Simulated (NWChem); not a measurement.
```csv
,SMILES,formula,geometry optimised at
A,COC(F)(F)F,C2H3F3O,PBE-D3(BJ)/def2-SVP
B,[O]([Al]([CH3])[CH3])[SiH2]N,C2H10AlNOSi,PBE0/def2-SVP
C,F[SiH](F)C[SiH3],CH6F2Si2,PBE-D3(BJ)/def2-SVP
D,C#C/C=C\Cl,C4H3Cl,PBE0/def2-SVP
```

### Question
Rank by vertical ionisation energy (ΔSCF), lowest first, as NWChem gives it at PBE/6-31G*. Flexible species stand in one conformer each, which need not be the lowest.

### Answer
B (8.27 eV), D (8.78 eV), C (10.50 eV), A (11.29 eV)
